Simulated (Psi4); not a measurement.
The aim was a calculation of Cl2, charge +1, doublet, geometry from GFN2-xTB (a state made from the parent by changing its charge; the spin is typed, not shown lowest) with Psi4 1.11 with MP2/def2-SVP.

Psi4 was given this input:
```
memory 2 GB

molecule {
1 2
Cl   -0.00000000   -0.00000000   -0.98043196
Cl    0.00000000    0.00000000    0.98043196
}

set {
  basis def2-svp
  reference uhf
  docc [17, 1]
}

energy('mp2')
print_variables()
```

What the program printed (banner, timings and long lists left out):

```
    SCF Algorithm Type (re)set to DF.

   => Loading Basis Set <=

    Name: DEF2-SVP
    Role: ORBITAL
    Keyword: BASIS

Traceback (most recent call last):
  File "psi4", line 375, in <module>
  File "<string>", line 24, in <module>
  File "site-packages/psi4/driver/driver.py", line 533, in energy
  File "site-packages/psi4/driver/procrouting/proc.py", line 167, in select_mp2
  File "site-packages/psi4/driver/procrouting/proc.py", line 4366, in run_dfmp2
  File "site-packages/psi4/driver/procrouting/proc.py", line 1939, in scf_helper
  File "site-packages/psi4/driver/procrouting/proc.py", line 1442, in scf_wavefunction_factory

RuntimeError:
Fatal Error: Input DOCC array has the wrong dimensions
The most recent 5 function calls were:

psi::PsiException::PsiException(std::__cxx11::basic_string<char, std::char_traits<char>, std::allocator<char> >, char const*, int)

Printing out the relevant lines from the Psithon --> Python processed input file:
    """)
    core.IO.set_default_namespace("")
    core.set_global_option("BASIS", "def2-svp")
    core.set_global_option("REFERENCE", "uhf")
    core.set_global_option("DOCC", [17, 1])
--> energy('mp2')
    print_variables()

!----------------------------------------------------------------------------------!
!                                                                                  !
! Fatal Error: Input DOCC array has the wrong dimensions                           !
! The most recent 5 function calls were:                                           !
! psi::PsiException::PsiException(std::__cxx11::basic_string<char,                 !
!     std::char_traits<char>, std::allocator<char> >, char const*, int)            !
!                                                                                  !
!----------------------------------------------------------------------------------!
```

Task: Why isn't this the intended calculation, and what should change?

Result: docc doesn't fit the electrons and irreps. The program stops before any SCF cycle: `Fatal Error: Input DOCC array has the wrong dimensions`. Mend: drop docc.
```diff
   reference uhf
-  docc [17, 1]
 }
```
The mended run converges to -918.53233 Eh.
